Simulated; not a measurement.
`F[CH]([SiH3])[ZnH]` + `[SH][GaH2]` → `[ZnH][S][GaH2]` + `FC[SiH3]`  (ligand exchange at a Zn–C bond)

Gas-phase electronic energies from the program, PBE0-D4/def2-TZVP geometries. CBS: MP2 limit from def2 TZ/QZ plus the TZ coupled-cluster correction, frozen cores. Functionals use def2-TZVPP. For Ga outer-core shells are correlated without core-valence functions, which leaves a few kJ/mol of doubt a bond. Scalar relativity is left out up to krypton.

CCSD(T)/CBS gives -1.39 eV.

(1) Another level gave -1.25 eV. Which?
A. PBE-D4/def2-TZVPP
B. MP2/def2-TZVPP
C. BLYP-D4/def2-TZVPP
D. CAM-B3LYP/def2-TZVPP

Largest T1 diagnostic among the species: 0.015.

Results:

(1) A. PBE-D4 -1.25, MP2/def2-TZVPP -1.37, CAM-B3LYP -1.30, BLYP-D4 -1.21 eV.

In def2-TZVPP, CCSD(T) changes the Hartree–Fock value by +0.22 eV (the triples alone add +0.02 eV) and MP2 by +0.18 eV. From r2SCAN to r2SCAN0 (25 % exact exchange), in def2-TZVPP and without D4, ΔE moves by −0.07 eV.

Wall-clock times of runs on species here: PBE0-D4/def2-TZVP vibrational analysis (4 runs), 30 s to 2.2 min each. They ran on 2 to 4 threads of Arm Neoverse V2 or Intel Xeon 6975P-C (where recorded). Some shared hosts; development build.
